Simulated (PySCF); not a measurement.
H4Al2O5, singlet, at a GFN2-xTB geometry (such geometries of metal compounds can be far from the true shape).

Input for PySCF:
```python
from pyscf import gto, scf, dft, solvent

mol = gto.Mole()
mol.atom = '''
    Al   -1.47786615   -0.78192486   -0.16330605
    O    -2.87346397    0.04699015   -0.46780080
    O    -1.61564446   -2.42213453   -0.02825127
    O    -0.00000000    0.00000000    0.00000000
    Al    1.47786615    0.78192486    0.16330605
    O     2.91157604   -0.01809908   -0.01543412
    O     1.57753238    2.39324347    0.51148619
    H    -3.20839623    0.92228793   -0.60209457
    H    -1.10528358   -3.20461471    0.12542758
    H     3.27153417   -0.87442587   -0.19845112
    H     1.04214564    3.15675265    0.67511811
'''
mol.basis = '6-31g'
mol.verbose = 3
mol.build()

mf = dft.RKS(mol)
mf.xc = 'b3lyp'
mf = mf.PCM()
mf.with_solvent.method = 'IEF-PCM'
mf.with_solvent.eps = 78.3553
mf.with_solvent.vdw_scale = 1.1
mf.kernel()
```

What is the computed Mulliken (on the basis functions themselves) charges in atom order (PySCF with B3LYP/6-31G, IEF-PCM(water))?

Al1 1.59, O2 -0.96, O3 -0.96, O4 -1.11, Al5 1.59, O6 -0.96, O7 -0.96, H8 0.44, H9 0.44, H10 0.44, H11 0.44

Predict the number of basis functions from B3LYP/6-31G, IEF-PCM(water).

79

Predict the dipole moment from B3LYP/6-31G, IEF-PCM(water).

0.00 D

Give the HOMO-LUMO gap at the level B3LYP/6-31G, IEF-PCM(water).

7.27 eV

What is the computed nuclear repulsion energy (B3LYP/6-31G, IEF-PCM(water))?

421.3249 Eh

Predict the HOMO energy from B3LYP/6-31G, IEF-PCM(water).

-7.81 eV
